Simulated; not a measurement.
Program: an electronic-structure code. Geometries: PBE0-D4/def2-TZVP. ΔE: electronic, gas phase. CCSD(T)/CBS adds triple-zeta CCSD(T) − MP2 to the extrapolated MP2 energy (def2 sets, frozen cores). Functionals use def2-TZVPP. B3LYP here is the variant with VWN-RPA as its local correlation; programs differ in this. For Ge outer-core shells are correlated without core-valence functions, which leaves a few kJ/mol of doubt a bond. Scalar relativity is left out up to krypton. One conformer a species, not always the lowest.

`N[SiH2][CH2][GeH3]` → `NC[SiH2][GeH3]`  (isomerisation)

```csv
level,ΔE (kcal/mol),difference from CCSD(T)/CBS
r2SCAN-D4,27.1,-1.6
PBE0-D4,25.0,-3.7
B3LYP-D4,26.5,-2.2
PBE,23.0,-5.7
PBE0,24.8,-3.9
HF/def2-TZVPP,29.9,1.2
MP2/def2-TZVPP,31.0,2.3
SCS-MP2/def2-TZVPP,30.3,1.6
CCSD/def2-TZVPP,28.6,-0.1
CCSD(T)/def2-TZVPP,28.4,-0.3
CCSD(T)/CBS,28.7,0
```

Largest T1 diagnostic among the species: 0.011.

From PBE to PBE0 (25 % exact exchange), in def2-TZVPP and without D4, ΔE moves by +1.8 kcal/mol.

CCSD(T)/CBS has its own doubt, a few kJ/mol and more with outer-core shells, so smaller differences from it don't rank the levels.

Wall-clock times of runs on species here (13 atoms): PBE0-D4/def2-TZVPP single point (2 runs), 3.4 to 4.2 s each; CCSD(T)/def2-TZVPP single point (2 runs), 3.9 to 4.7 min each. They ran on 4 threads of Arm Neoverse V1 or Arm Neoverse V2. The hosts were shared, and the program was a development build.
